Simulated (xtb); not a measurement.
xtb input (GFN2-xTB) for ClAuCO as a triplet (two unpaired electrons), an excited spin state; the molecule's ground state is the linear closed-shell singlet:

```bash
xtb mol.xyz --gfn 2 --ohess tight --chrg 0 --uhf 2
```
mol.xyz:
```
4

Au    -0.04293597     0.46026219    -0.43597932
Cl    -0.21763891     2.06014467    -1.88376453
O      0.23639113    -1.68404742     1.56597117
C      0.14131701    -0.88657080     0.79836444
```

Output:

```
-----------------------------------------------------------
     |                   =====================                   |
     |                           x T B                           |
     |                   =====================                   |
     |                         S. Grimme                         |
     |          Mulliken Center for Theoretical Chemistry        |
     |                    University of Bonn                     |
      -----------------------------------------------------------

   xtb is free software: you can redistribute it and/or modify it under
   the terms of the GNU Lesser General Public License as published by
   the Free Software Foundation, either version 3 of the License, or
   (at your option) any later version.

   xtb is distributed in the hope that it will be useful,
   but WITHOUT ANY WARRANTY; without even the implied warranty of
   MERCHANTABILITY or FITNESS FOR A PARTICULAR PURPOSE.  See the
   GNU Lesser General Public License for more details.

   Cite this work as:
   * C. Bannwarth, E. Caldeweyher, S. Ehlert, A. Hansen, P. Pracht,
     J. Seibert, S. Spicher, S. Grimme, WIREs Comput. Mol. Sci., 2020, 11,
     e01493. DOI: 10.1002/wcms.1493

   for GFN2-xTB:
   * C. Bannwarth, S. Ehlert and S. Grimme., J. Chem. Theory Comput., 2019,
     15, 1652-1671. DOI: 10.1021/acs.jctc.8b01176
   for GFN1-xTB:
   * S. Grimme, C. Bannwarth, P. Shushkov, J. Chem. Theory Comput., 2017,
     13, 1989-2009. DOI: 10.1021/acs.jctc.7b00118
   for GFN0-xTB:
   * P. Pracht, E. Caldeweyher, S. Ehlert, S. Grimme, ChemRxiv, 2019, preprint.
     DOI: 10.26434/chemrxiv.8326202.v1
   for GFN-FF:
   * S. Spicher and S. Grimme, Angew. Chem. Int. Ed., 2020, 59, 15665-15673.
     DOI: 10.1002/anie.202004239

   for ALPB and GBSA implicit solvation:
   * S. Ehlert, M. Stahn, S. Spicher, S. Grimme, J. Chem. Theory Comput.,
     2021, 17, 4250-4261. DOI: 10.1021/acs.jctc.1c00471

   for ddCOSMO and CPCM-X implicit solvation:
   * M. Stahn, S. Ehlert, S. Grimme, J. Phys. Chem. A,
     2023, XX, XXXX-XXXX. DOI: 10.1021/acs.jpca.3c04382

   for DFT-D4:
   * E. Caldeweyher, C. Bannwarth and S. Grimme, J. Chem. Phys., 2017,
     147, 034112. DOI: 10.1063/1.4993215
   * E. Caldeweyher, S. Ehlert, A. Hansen, H. Neugebauer, S. Spicher,
     C. Bannwarth and S. Grimme, J. Chem. Phys., 2019, 150, 154122.
     DOI: 10.1063/1.5090222
   * E. Caldeweyher, J.-M. Mewes, S. Ehlert and S. Grimme, Phys. Chem. Chem. Phys.
     2020, 22, 8499-8512. DOI: 10.1039/D0CP00502A

   for sTDA-xTB:
   * S. Grimme and C. Bannwarth, J. Chem. Phys., 2016, 145, 054103.
     DOI: 10.1063/1.4959605

   in the mass-spec context:
   * V. Asgeirsson, C. Bauer and S. Grimme, Chem. Sci., 2017, 8, 4879.
[...]
   full:        4.732      -0.491      -3.653       0.424       6.987      -1.079

           -------------------------------------------------
          |                Geometry Summary                 |
           -------------------------------------------------

      molecular mass/u    :      260.4296472
   center of mass at/Å    :       -0.4010385       0.3580551      -0.5051839
  moments of inertia/u·Å² :        0.3071084E+02   0.3432637E+03   0.3739723E+03
rotational constants/cm⁻¹ :        0.5489146E+00   0.4910986E-01   0.4507722E-01

 * 2 selected distances

     #   Z          #   Z                                           value/Å
     1  79 Au       2  17 Cl                                      2.3522005 (max)
     3   8 O        4   6 C                                       1.1809699 (min)

 * 2 distinct bonds (by element types)

   Z      Z             #   av. dist./Å        max./Å        min./Å
   6 C    8 O           1     1.1809699     1.1809699     1.1809699
  17 Cl  79 Au          1     2.3522005     2.3522005     2.3522005

           -------------------------------------------------
          |               Frequency Printout                |
           -------------------------------------------------
 projected vibrational frequencies (cm⁻¹)
eigval :       -0.00    -0.00     0.00     0.00     0.00     0.00
eigval :       48.76    79.38   208.42   290.74   432.09  1910.91
 reduced masses (amu)
   1: 20.77   2:129.92   3:177.67   4: 98.28   5: 77.42   6: 80.85   7: 61.89   8: 14.85
   9: 58.05  10: 25.62  11: 22.29  12: 13.68
 IR intensities (km·mol⁻¹)
   1:  1.44   2:  0.07   3:  0.24   4:  0.63   5:  1.19   6:  0.15   7:  4.07   8:  0.05
   9:  2.23  10:  4.58  11:  5.02  12:658.83
 Raman intensities (Ä⁴*amu⁻¹)
   1:  0.00   2:  0.00   3:  0.00   4:  0.00   5:  0.00   6:  0.00   7:  0.00   8:  0.00
   9:  0.00  10:  0.00  11:  0.00  12:  0.00
 output can be read by thermo (or use thermo option).
 writing <g98.out> molden fake output.
 recommended (thermochemical) frequency scaling factor: 1.0
           -------------------------------------------------
Molecule has the following symmetry elements: (sigma)
It seems to be the Cs point group
          |             Thermodynamic Functions             |
           -------------------------------------------------

cs  symmetry found (for desy threshold:  0.10E+00) used in thermo

          ...................................................
          :                      SETUP                      :
          :.................................................:
          :  # frequencies                           6      :
          :  # imaginary freq.                       0      :
          :  linear?                             false      :
          :  only rotor calc.                    false      :
          :  symmetry                               cs      :
          :  rotational number                       1      :
          :  scaling factor                  1.0000000      :
          :  rotor cutoff                   50.0000000 cm⁻¹ :
          :  imag. cutoff                  -20.0000000 cm⁻¹ :
          :.................................................:

    mode    ω/cm⁻¹     T·S(HO)/kcal·mol⁻¹    T·S(FR)/kcal·mol⁻¹   T·S(vib)
   ------------------------------------------------------------------------
       1     48.76    -1.45111 ( 47.49%)    -1.06358 ( 52.51%)    -1.24762
       2     79.38    -1.16458 ( 86.40%)    -0.91935 ( 13.60%)    -1.13124
       3    208.42    -0.61344 ( 99.67%)    -0.63356 (  0.33%)    -0.61351
       4    290.74    -0.43818 ( 99.91%)    -0.53498 (  0.09%)    -0.43827
   ------------------------------------------------------------------------

   temp. (K)  partition function   enthalpy   heat capacity  entropy
                                   cal/mol     cal/K/mol   cal/K/mol   J/K/mol
 298.15  VIB   35.8                 1802.329      8.225     12.361
         ROT  0.152E+06              888.752      2.981     26.688
         INT  0.543E+07             2691.081     11.206     39.049
         TR   0.407E+28             1481.254      4.968     42.552
         TOT                        4172.3351    16.1741    81.6004   341.4162

       T/K    H(0)-H(T)+PV         H(T)/Eh          T*S/Eh         G(T)/Eh
   ------------------------------------------------------------------------
    298.15    0.664904E-02    0.134159E-01    0.387710E-01   -0.253551E-01
   ------------------------------------------------------------------------

         :::::::::::::::::::::::::::::::::::::::::::::::::::::
         ::                  THERMODYNAMIC                  ::
         :::::::::::::::::::::::::::::::::::::::::::::::::::::
         :: total free energy         -14.505996040435 Eh   ::
         ::.................................................::
         :: total energy              -14.480640918732 Eh   ::
         :: zero point energy           0.006766835691 Eh   ::
         :: G(RRHO) w/o ZPVE           -0.032121957394 Eh   ::
         :: G(RRHO) contrib.           -0.025355121703 Eh   ::
         :::::::::::::::::::::::::::::::::::::::::::::::::::::

optimized geometry written to: xtbopt.xyz

           -------------------------------------------------
          | TOTAL ENERGY              -14.480640918732 Eh   |
          | TOTAL ENTHALPY            -14.467225043909 Eh   |
          | TOTAL FREE ENERGY         -14.505996040435 Eh   |
          | GRADIENT NORM               0.000680294586 Eh/α |
          | HOMO-LUMO GAP               0.645912368068 eV   |
           -------------------------------------------------

------------------------------------------------------------------------
------------------------------------------------------------------------
 total:
 SCF:
 ANC optimizer:
 analytical hessian:
Note: The following floating-point exceptions are signalling: IEEE_UNDERFLOW_FLAG IEEE_DENORMAL
normal termination of xtb
```
